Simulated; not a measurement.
`CC(F)CF` + H₂Te → `CC(F)[TeH]` + fluoromethane at 600 K and 1 bar (substitution at a C–C bond).

Calculated with an electronic-structure code (gas phase, PBE0-D4/def2-TZVP geometries, no zero-point term in ΔE). CBS: MP2 limit from def2 TZ/QZ plus the TZ coupled-cluster correction, frozen cores. This one scheme is used for every species. Elements past krypton have def2 core potentials. For Te outer-core shells are correlated without core-valence functions, which leaves a few kJ/mol of doubt a bond. Each species was taken in one conformer, which may not be the lowest.

```tsv
species	CCSD(T)/CBS energy (Eh)	H − E (kJ/mol)	S (J/(mol·K))
`CC(F)CF`	-317.34651	286.7	393.6
H₂Te	-268.91024	52.9	255.0
`CC(F)[TeH]`	-446.61300	218.9	408.8
`CF`	-139.63461	127.6	254.6
```

H − E and S are ideal-gas, rigid-rotor, harmonic terms from PBE0-D4/def2-TZVP, for one conformer and one mirror image of each species. 1 Eh = 2625.50 kJ/mol, R = 8.31446 J/(mol·K).

**Question.** By hand: ΔE, ΔH, ΔS and ΔG.

**Answer.** ΔE = (-446.61300) + (-139.63461) − (-317.34651) − (-268.91024) = 0.00914 Eh = 24.0 kJ/mol. Δ(H − E) = 218.9 + 127.6 − 286.7 − 52.9 = 6.9, so ΔH = 30.9 kJ/mol. ΔS = 408.8 + 254.6 − 393.6 − 255.0 = 14.8 J/(mol·K). ΔG = 30.9 − 600 × (14.8)/1000 = 22.0 kJ/mol.

**Question.** By hand: the equilibrium constant, and the temperature at which ΔG would vanish if ΔH and ΔS stayed fixed.

**Answer.** log₁₀ K = −ΔG/(RT ln 10) = -1.9. ΔG = 0 at ΔH/ΔS = 2088 K, though so small a ΔS makes that figure unsure.

The number of gas molecules stays the same, so ΔS is small and ΔH decides. A doubt of 5 kJ/mol in ΔE shifts log₁₀ K by 0.4 here. Other conformers and mirror images would add mixing entropy, several J/(mol·K) or more a flexible species. These are equilibria of isolated gas molecules and say nothing of rates. Largest T1 diagnostic: 0.011 (customary marks: 0.02 for closed shells, 0.045 for open ones).

Wall-clock times of runs on species here (3 to 11 atoms): PBE0-D4/def2-TZVP relaxation (4 runs), 1.4 to 33 s each; PBE0-D4/def2-TZVP vibrational analysis (4 runs), 1.5 s to 2.1 min each. They ran on 2 to 4 threads of virtual AMD Turin (where recorded). Some hosts were shared, so the times are rough. The program was a development build.
